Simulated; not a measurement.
`BBC(C)=O` + `[SiH3][GaH][SH]` → `B[S][GaH][SiH3]` + `BC(C)=O` at 400 K and 1 bar (cleavage of the B–B bond).

Computed with an electronic-structure code on PBE0-D4/def2-TZVP structures; ΔE is electronic, products minus reactants. CBS: MP2 limit from def2 TZ/QZ plus the TZ coupled-cluster correction, frozen cores. For Ga outer-core shells are correlated without core-valence functions, which leaves a few kJ/mol of doubt a bond. Scalar relativity is left out up to krypton. Each species was taken in one conformer, which may not be the lowest. Close contacts that the SMILES don't draw, and that count in the energies: O···B 1.75 Å in `BC(C)=O`.

```
          species  CCSD(T)/CBS energy (Eh)  H − E (kJ/mol)  S (J/(mol·K))
       `BBC(C)=O`               -204.41066           237.5          372.5
`[SiH3][GaH][SH]`              -2613.82650           138.4          381.4
`B[S][GaH][SiH3]`              -2639.22992           179.8          414.3
        `BC(C)=O`               -179.04037           201.2          317.5
```

H − E and S are ideal-gas, rigid-rotor, harmonic terms from PBE0-D4/def2-TZVP, for one conformer and one mirror image of each species. 1 Eh = 2625.50 kJ/mol, R = 8.31446 J/(mol·K).

Task: By hand: ΔE, ΔH, ΔS and ΔG.

Result: ΔE = (-2639.22992) + (-179.04037) − (-204.41066) − (-2613.82650) = -0.03313 Eh = -87.0 kJ/mol. Δ(H − E) = 179.8 + 201.2 − 237.5 − 138.4 = 5.1, so ΔH = -81.9 kJ/mol. ΔS = 414.3 + 317.5 − 372.5 − 381.4 = -22.1 J/(mol·K). ΔG = -81.9 − 400 × (-22.1)/1000 = -73.1 kJ/mol.

Task: By hand: the equilibrium constant, and the temperature at which ΔG would vanish if ΔH and ΔS stayed fixed.

Result: log₁₀ K = −ΔG/(RT ln 10) = 9.5. ΔG = 0 at ΔH/ΔS = 3706 K, far beyond where these terms or the molecules hold.

ΔH outweighs TΔS. A doubt of 5 kJ/mol in ΔE shifts log₁₀ K by 0.7 here. Other conformers and mirror images would add mixing entropy, several J/(mol·K) or more a flexible species. Modes under 60 cm⁻¹, often nearly free rotors, make the harmonic entropy too high. These are equilibria of isolated gas molecules and say nothing of rates. Largest T1 diagnostic: 0.019 (customary marks: 0.02 for closed shells, 0.045 for open ones).

Wall times of runs on species here (8 to 11 atoms): PBE0-D4/def2-TZVP relaxation (4 runs), 23 to 70 s each on 2 threads, plus one NVIDIA H100 GPU for one of the runs; PBE0-D4/def2-TZVP vibrational analysis (4 runs), 69 s to 3.7 min each on 2 threads, plus one NVIDIA H100 GPU for one of the runs. They ran on various AMD EPYC, Arm Neoverse and Intel Xeon processors. The hosts and some GPUs were shared, and the program was a development build.
